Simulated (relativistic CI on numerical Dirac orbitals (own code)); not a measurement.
# Calculated levels, Fl XCVI

Computed by Dirac-Coulomb-Breit CI, orbitals from a KLI potential per configuration, model QED (radiative potential, 1s self-energy scaled to tabulated hydrogen-like ionisation energies up to Z = 110 and extrapolated), unscaled Slater integrals (own radial code, finite nucleus).

CI space (outside the closed core [Ne]): 3s2 3p6 3d, 3s2 3p5 3d2, 3s 3p6 3d2, 3s2 3p6 4s, 3s2 3p6 4p, 3s2 3p6 4d, 3s2 3p5 3d 4s, 3s2 3p6 4f, 3s2 3p5 3d 4p, 3p6 3d3, 3p5 3d4, 3p5 3d3 4s. Double excitations out of closed p, d and f shells are left out; levels of such configurations are missing from the list, as are those of other unlisted configurations, and high levels can miss mixing partners. These lack a partner that the ground configuration has and come out too high: 3s2 3p5 3d 4p.

The lowest level is 3s2 3p6 3d 2D_3/2, with 100 % of that term; Hund's rules for 3s2 3p6 3d give 2D with J = 3/2, in agreement.

```csv
No.,Configuration,Term,J,E (10³ cm⁻¹),%,Next component (%),Lifetime (s),jj configuration (%)
1,3s2 3p6 3d,2D,3/2,0.0,100,,,3d3/2 (100)
2,3s2 3p5 3d2,4D°,3/2,3658.4,32,28 4F°,1.00e-10,3p3/2^3 3d3/2^2 (100)
3,3s2 3p5 3d2,4D°,1/2,3739.4,73,25 2P°,1.30e-11,3p3/2^3 3d3/2^2 (99)
4,3s2 3p5 3d2,4F°,5/2,3751.3,30,24 2D°,2.67e-11,3p3/2^3 3d3/2^2 (100)
5,3s2 3p5 3d2,2G°,7/2,3753.1,36,28 2F°,3.98e-02,3p3/2^3 3d3/2^2 (100)
6,3s2 3p5 3d2,2P°,3/2,4139.3,38,18 2D°,5.29e-11,3p3/2^3 3d3/2^2 (100)
7,3s2 3p6 3d,2D,5/2,4580.7,100,,1.00e-09,3d5/2 (100)
8,3s2 3p5 3d2,4D°,5/2,8141.5,48,24 2F°,4.71e-10,3p3/2^3 3d3/2 3d5/2 (100)
9,3s2 3p5 3d2,4G°,9/2,8171.0,69,22 2G°,6.90e-10,3p3/2^3 3d3/2 3d5/2 (100)
10,3s2 3p5 3d2,4F°,7/2,8239.5,49,23 4D°,2.80e-11,3p3/2^3 3d3/2 3d5/2 (100)
11,3s2 3p5 3d2,2H°,11/2,8305.0,78,22 4G°,1.25e-06,3p3/2^3 3d3/2 3d5/2 (100)
12,3s2 3p5 3d2,4D°,3/2,8313.2,49,32 2D°,5.34e-12,3p3/2^3 3d3/2 3d5/2 (100)
13,3s2 3p5 3d2,4P°,5/2,8325.1,40,28 2F°,1.69e-11,3p3/2^3 3d3/2 3d5/2 (100)
14,3s2 3p5 3d2,2G°,7/2,8346.5,42,29 2F°,1.28e-10,3p3/2^3 3d3/2 3d5/2 (100)
15,3s2 3p5 3d2,2S°,1/2,8466.9,37,28 4P°,6.38e-11,3p3/2^3 3d3/2 3d5/2 (100)
16,3s2 3p5 3d2,2G°,7/2,8513.4,36,35 2F°,5.27e-11,3p3/2^3 3d3/2 3d5/2 (100)
17,3s2 3p5 3d2,4D°,5/2,8546.8,51,37 2D°,3.66e-11,3p3/2^3 3d3/2 3d5/2 (100)
18,3s2 3p5 3d2,2G°,9/2,8566.6,66,21 2H°,3.41e-08,3p3/2^3 3d3/2 3d5/2 (100)
19,3s2 3p5 3d2,4S°,3/2,8612.5,39,28 2D°,4.61e-11,3p3/2^3 3d3/2 3d5/2 (100)
20,3s2 3p5 3d2,2D°,3/2,8864.9,49,22 4F°,9.99e-14,3p3/2^3 3d3/2 3d5/2 (100)
21,3s2 3p5 3d2,2F°,5/2,8923.3,80,13 2D°,9.25e-14,3p3/2^3 3d3/2 3d5/2 (100)
22,3s2 3p5 3d2,2P°,1/2,9001.1,73,21 4D°,8.75e-14,3p3/2^3 3d3/2 3d5/2 (99)
23,3s2 3p5 3d2,4G°,11/2,12725.8,78,22 2H°,5.25e-10,3p3/2^3 3d5/2^2 (100)
24,3s2 3p5 3d2,2D°,5/2,12867.5,53,18 2F°,4.94e-11,3p3/2^3 3d5/2^2 (100)
25,3s2 3p5 3d2,4F°,9/2,12882.9,53,40 2G°,5.04e-10,3p3/2^3 3d5/2^2 (100)
26,3s2 3p5 3d2,2F°,7/2,12945.9,51,42 4D°,8.04e-13,3p3/2^3 3d5/2^2 (100)
27,3s2 3p5 3d2,2P°,1/2,13061.5,60,26 2S°,1.81e-10,3p3/2^3 3d5/2^2 (100)
28,3s2 3p5 3d2,2F°,7/2,13243.4,48,32 4D°,2.78e-13,3p3/2^3 3d5/2^2 (100)
29,3s2 3p5 3d2,2P°,3/2,13394.2,50,27 2D°,2.29e-12,3p3/2^3 3d5/2^2 (100)
30,3s2 3p5 3d2,2D°,5/2,13531.5,59,16 2F°,7.73e-14,3p3/2^3 3d5/2^2 (100)
```

Energies count from the lowest computed level; ° marks odd parity; lifetimes are radiative, by E1, M1, E2, M2, E3 decay to levels of this space only. Filled j subshells are mostly left out of the jj labels.

The mean weight of the leading LS term, summed over parents, in these 30 levels is 56 %, and that of the leading jj configuration (from the same eigenvectors) 100 %, so jj coupling describes them better and the LS labels are nominal.

At this charge energies of transitions that change n are usually good to better than 1 %, and those within a shell (Δn = 0) to a few per cent.

LS names give the leading component of a level, which can be under half, so a name can repeat, a term be missing and a line seem to break the LS rules.

Timing: the calculation behind this took 0.98 s of wall time on one thread of AMD EPYC 7R43 (Zen 3). The host was shared with other jobs.
